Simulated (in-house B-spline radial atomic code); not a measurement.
Ionisation energies along the 16-electron series, configuration [Ne] 3s2 3p4, as differences of self-consistent energies. NIST's values go from ground level to ground level; the uncertainty of those that are theory runs from under 0.1 % in few-electron ions to several per cent in heavy many-electron ones. Computed with a B-spline radial code for spherical atoms: non-relativistic Hartree-Fock, average of the configuration, point nuclei.

This level leaves out relativity, spin-orbit splitting included, which matters for heavy ions.

```
  ion  configuration after  ionisation energy (eV)  IE/(q+1)² (eV)  -ε less Coulomb ΔSCF (eV)  tabulated value (eV)    tabulated kind  computed minus tabulated (eV)
Np77+         [Ne] 3s2 3p3                 10025.2          1.6478                    0.76241                 10300  tabulated theory                           -275
Pu78+         [Ne] 3s2 3p3                 10273.3          1.6461                    0.76264                 10570  tabulated theory                           -297
Am79+         [Ne] 3s2 3p3                       ?               ?                          ?                     ?  tabulated theory                              ?
Cm80+         [Ne] 3s2 3p3                 10778.6          1.6428                    0.76307                 11100  tabulated theory                           -321
Bk81+         [Ne] 3s2 3p3                 11035.8          1.6413                    0.76328                 11380  tabulated theory                           -344
Cf82+         [Ne] 3s2 3p3                 11296.0          1.6397                    0.76349                 11650  tabulated theory                           -354
Es83+         [Ne] 3s2 3p3                 11559.3          1.6382                    0.76369                 11930  tabulated theory                           -371
Fm84+         [Ne] 3s2 3p3                 11825.5          1.6368                    0.76389                 12220  tabulated theory                           -394
Md85+         [Ne] 3s2 3p3                       ?               ?                          ?                     ?  tabulated theory                              ?
No86+         [Ne] 3s2 3p3                       ?               ?                          ?                     ?  tabulated theory                              ?
Lr87+         [Ne] 3s2 3p3                 12642.5          1.6326                    0.76447                 13090  tabulated theory                           -448
Rf88+         [Ne] 3s2 3p3                 12920.8          1.6312                    0.76465                 13400  tabulated theory                           -479
Db89+         [Ne] 3s2 3p3                 13202.2          1.6299                    0.76484                 13700  tabulated theory                           -498
```

Problem. Fill in the row of Am79+.

Solution. ionisation energy (eV): 10524.5; IE/(q+1)² (eV): 1.6444; -ε less Coulomb ΔSCF (eV): 0.76286; tabulated value (eV): 10830; computed minus tabulated (eV): -306.

Problem. Fill in the row of Md85+.

Solution. ionisation energy (eV): 12094.8; IE/(q+1)² (eV): 1.6353; -ε less Coulomb ΔSCF (eV): 0.76409; tabulated value (eV): 12500; computed minus tabulated (eV): -405.

Problem. Fill in the row of No86+.

Solution. ionisation energy (eV): 12367.2; IE/(q+1)² (eV): 1.6339; -ε less Coulomb ΔSCF (eV): 0.76428; tabulated value (eV): 12800; computed minus tabulated (eV): -433.

Time and hardware: 26 timed runs behind this took 0.02 to 0.05 s of wall time each (median 0.04 s), on one thread (processor not recorded).
